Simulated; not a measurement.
Species: Mn4+. Configuration: [Ar] 3d2 4s1 (not the ground configuration). Calculated with a radial shooting solver on a logarithmic mesh with Libxc functionals: Dirac Kohn-Sham, PBE, spin-unpolarised, spherical densities, finite nucleus; open shells fill j = l - 1/2 first; Fermi nuclear charge, rms radius 3.7057 fm.

Normalised radial functions P(r) = r R(r) (large component), r in bohr:

r,2p3/2,3d3/2,4s1/2
0.005656,0.0143,0.0000,0.0616
0.007306,0.0234,0.0001,0.0759
0.009437,0.0379,0.0001,0.0922
0.01219,0.0611,0.0003,0.1100
0.01575,0.0973,0.0006,0.1281
0.02034,0.1532,0.0012,0.1443
0.02628,0.2373,0.0024,0.1549
0.03394,0.3603,0.0048,0.1548
0.0442,0.5394,0.0096,0.1365
0.05709,0.7717,0.0187,0.0943
0.07375,1.0593,0.0355,0.0240
0.09526,1.3808,0.0654,-0.0711
0.1231,1.6875,0.1160,-0.1748
0.159,1.9029,0.1967,-0.2545
0.2053,1.9407,0.3161,-0.2654
0.2652,1.7471,0.4767,-0.1697
0.3454,1.3324,0.6732,0.0400
0.4461,0.8420,0.8617,0.2815
0.5763,0.4196,1.0004,0.4312
0.7444,0.1551,1.0328,0.3610
0.9616,0.0394,0.9304,0.0430
1.242,0.0062,0.7175,-0.3961
1.605,0.0005,0.4615,-0.7340
2.073,0.0000,0.2372,-0.7959
2.699,0.0000,0.0877,-0.5772
3.486,0.0000,0.0226,-0.2827
4.504,0.0000,0.0035,-0.0862
5.818,0.0000,0.0003,-0.0146

2p3/2: eigenvalue -698.27 eV, 0 radial nodes, <r> = 0.248 bohr, 90 % of the charge inside 0.406 bohr. 3d3/2: eigenvalue -69.053 eV, 0 radial nodes, <r> = 0.921 bohr, 90 % of the charge inside 1.50 bohr. 4s1/2: eigenvalue -45.328 eV, 3 radial nodes at r = 0.0791, 0.331, 0.987 bohr, <r> = 2.09 bohr, 90 % of the charge inside 3.00 bohr.

Timing: the run behind this took 0.09 s (wall time) on one thread (processor not recorded).
